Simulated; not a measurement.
All-electron atom: the curium ion Cm3+ in [Rn] 5f5 7p2 (not the ground configuration). Method: Dirac Kohn-Sham, OLYP, spin-unpolarised, spherical densities, finite nucleus; open shells are shared between the two j in proportion to 2j + 1; Fermi nuclear charge, rms radius 5.8153 fm; computed with a radial shooting solver on a logarithmic mesh with Libxc functionals.

Unscreened Slater integrals over Kohn-Sham orbitals (cm^-1). Large and small components are both included. Empty in this configuration: 6d3/2.

\begin{tabular}{lr}
integral & value \\ \hline
F0(7p3/2,7p3/2) & 54211 \\
F2(7p3/2,7p3/2) & 30472 \\
F0(7p3/2,7p1/2) & 56769 \\
G2(7p3/2,7p1/2) & 30076 \\
F0(7p3/2,5f7/2) & 69079 \\
F2(7p3/2,5f7/2) & 13870 \\
G2(7p3/2,5f7/2) & 3526.6 \\
G4(7p3/2,5f7/2) & 3255.1 \\
F0(7p3/2,5f5/2) & 69193 \\
F2(7p3/2,5f5/2) & 13605 \\
G2(7p3/2,5f5/2) & 3446.6 \\
G4(7p3/2,5f5/2) & 3180.0 \\
F0(7p3/2,6d3/2) & 63973 \\
F2(7p3/2,6d3/2) & 24658 \\
G1(7p3/2,6d3/2) & 9986.1 \\
G3(7p3/2,6d3/2) & 8815.1 \\
F0(7p1/2,7p1/2) & 60008 \\
F0(7p1/2,5f7/2) & 75778 \\
G4(7p1/2,5f7/2) & 3966.5 \\
F0(7p1/2,5f5/2) & 75916 \\
G2(7p1/2,5f5/2) & 4191.3 \\
F0(7p1/2,6d3/2) & 69501 \\
G1(7p1/2,6d3/2) & 17443 \\
F0(5f7/2,5f7/2) & 177600 \\
F2(5f7/2,5f7/2) & 89668 \\
F4(5f7/2,5f7/2) & 58971 \\
F6(5f7/2,5f7/2) & 43439 \\
F0(5f7/2,5f5/2) & 179350 \\
F2(5f7/2,5f5/2) & 90536 \\
F4(5f7/2,5f5/2) & 59550 \\
G2(5f7/2,5f5/2) & 90410 \\
G4(5f7/2,5f5/2) & 59481 \\
G6(5f7/2,5f5/2) & 43823 \\
F0(5f7/2,6d3/2) & 113810 \\
F2(5f7/2,6d3/2) & 41127 \\
G3(5f7/2,6d3/2) & 17405 \\
G5(5f7/2,6d3/2) & 13486 \\
F0(5f5/2,5f5/2) & 181160 \\
F2(5f5/2,5f5/2) & 91483 \\
F4(5f5/2,5f5/2) & 60197 \\
F0(5f5/2,6d3/2) & 114200 \\
F2(5f5/2,6d3/2) & 40493 \\
G1(5f5/2,6d3/2) & 20464 \\
G3(5f5/2,6d3/2) & 16619 \\
F0(6d3/2,6d3/2) & 94287 \\
F2(6d3/2,6d3/2) & 50968 \\
\end{tabular}

Cost: the run behind this took 0.25 s on one thread (processor not recorded).
